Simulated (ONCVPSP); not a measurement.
**PBE ONCV dataset for Pb (Z = 82), scalar-relativistic all-electron reference.**

* Element: Pb
* Generator: ONCVPSP 4.0.1
* Type: optimised norm-conserving Vanderbilt (ONCV)
* Functional: PBE
* Relativity: scalar-relativistic
* Frozen core: [Xe]
* Valence charge: 28
* Reference configuration: 4f14 5d10 6s2 6p2
* Partial waves: 6s: rc 1.60 bohr, ncon 4, nbas 7, qcut 4.2 1/bohr, 2 projectors, debl 2.1 Ha; 6p: rc 1.95 bohr, ncon 3, nbas 8, qcut 3.6 1/bohr, 2 projectors, debl 0.5 Ha; 5d: rc 1.30 bohr, ncon 4, nbas 7, qcut 6.7 1/bohr, 2 projectors, debl 1.8 Ha; 4f: rc 0.50 bohr, ncon 4, nbas 9, qcut 33.6 1/bohr, 1 projector
* Local potential: polynomial inside 0.40 bohr (lpopt 5, dvloc0 0 Ha)
* Core correction: polynomial model core, fcfact 0.55

**Question.** Is a potential produced?

**Answer.** No. ONCVPSP 4.0.1 stopped with "optimize: ERROR ps0norm > uunorm, code will stop": the continuity conditions at rc already need more norm inside rc than the all-electron wave has, so norm conservation cannot be met. It happened in the s channel.

Run time: the ONCVPSP run behind this lasted 0.2 s of wall time on one thread (processor not recorded).
